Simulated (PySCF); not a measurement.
C$_{2}$H$_{6}$FNOSi (SMILES C=C[Si](N)(O)F), singlet, at a GFN2-xTB geometry.

PySCF was given this input:
```python
from pyscf import gto, scf, dft, solvent

mol = gto.M(
    atom='''
C     2.268286   -0.169266    0.994286
C     1.450410   -0.528359    0.017948
Si   -0.339540    0.006292   -0.159328
N    -0.592337    1.468089    0.707258
O    -1.448143   -1.093019    0.278695
F    -0.653440    0.118945   -1.739869
H     1.948319    0.488680    1.785755
H     3.290709   -0.511325    1.048410
H     1.830554   -1.190305   -0.750789
H    -1.530774    1.828640    0.775800
H     0.057930    2.225514    0.585311
H    -1.542880   -1.346511    1.191156
''',
    basis='6-31g',
    charge=0,
    spin=0,
    verbose=3,
)

mf = dft.RKS(mol)
mf.xc = 'b3lyp'
mf = mf.ddCOSMO()
mf.with_solvent.eps = 8.93
mf.kernel()
```

Problem. Predict the total energy from B3LYP/6-31G, ddCOSMO(dichloromethane) run with PySCF.

Solution. -599.1223 Eh

Problem. Predict the dipole moment from B3LYP/6-31G, ddCOSMO(dichloromethane).

Solution. 4.41 D

Problem. What is the computed HOMO-LUMO gap (B3LYP/6-31G, ddCOSMO(dichloromethane))?

Solution. 7.00 eV
